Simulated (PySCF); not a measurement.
Species: (EtZn-mu-NH2)2, C4H14N2Zn2 (singlet state).
Bonds: Zn1–C2, Zn1–N4, Zn1–N8, C2–C3, N4–Zn5, Zn5–C6, Zn5–N8, C6–C7. Hydrogens: H9, H10 on C2; H11, H12, H13 on C3; H14, H15 on N4; H16, H17 on C6; H18, H19, H20 on C7; H21, H22 on N8.

Level of theory: PySCF, PBE0-D3(BJ)/def2-SVP geometry optimisation, gas phase.

Problem. What internal coordinates does the optimisation give?

Solution. 
| bond | length (Å) |
| --- | --- |
| Zn1–C2, Zn5–C6 | 1.976 |
| Zn1–N4, Zn5–N8 | 2.026 |
| Zn1–N8, N4–Zn5 | 2.041 |
| C2–C3, C6–C7 | 1.527 |
| C2–H9 and 3 like bonds | 1.106 |
| C3–H11 and 5 like bonds | 1.104 |
| N4–H14 and 3 like bonds | 1.022 |

Bonds in one row agree within 0.01 Å and their mean is given. A selection of angles:
| angle | degrees |
| --- | --- |
| C2–Zn1–N4 | 139.5 |
| C2–Zn1–N8 | 133.4 |
| N4–Zn1–N8 | 87.1 |
| Zn1–C2–C3 | 113.9 |
| Zn1–N4–Zn5 | 91.5 |
| H14–N4–Zn1 | 112.5 |
| H14–N4–Zn5 | 112.6 |
| H15–N4–Zn1 | 118.4 |
| H15–N4–Zn5 | 118.0 |

Dihedral angles: N4–Zn1–C2–C3 -174° (antiperiplanar); C2–Zn1–N4–Zn5 -165° (antiperiplanar); C2–Zn1–N8–Zn5 165° (antiperiplanar); Zn1–N4–Zn5–C6 165° (antiperiplanar); N4–Zn5–C6–C7 -4° (synperiplanar); N4–Zn5–N8–Zn1 13° (synperiplanar).

Zn1 (zinc bonded to C and 2 N) is planar (angles 139.5°, 133.4° and 87.1°, sum 360.0°, 0.02 Å off the plane of its three neighbours). N4 (nitrogen bonded to 2 Zn and 2 H) has angles from 91.5° to 118.4°.

Point group: near C2, missed by 0.27 Å at most; the miss may be what the optimiser left on a soft mode. Stationary, but not proved a minimum.

The PBE0-D3(BJ)/def2-SVP geometry optimisation behind this (22 atoms in its input) needed 5.5 min on 2 threads of AMD EPYC 9R45, with a peak memory of 1.3 GiB. The host was shared, so the time is rough.
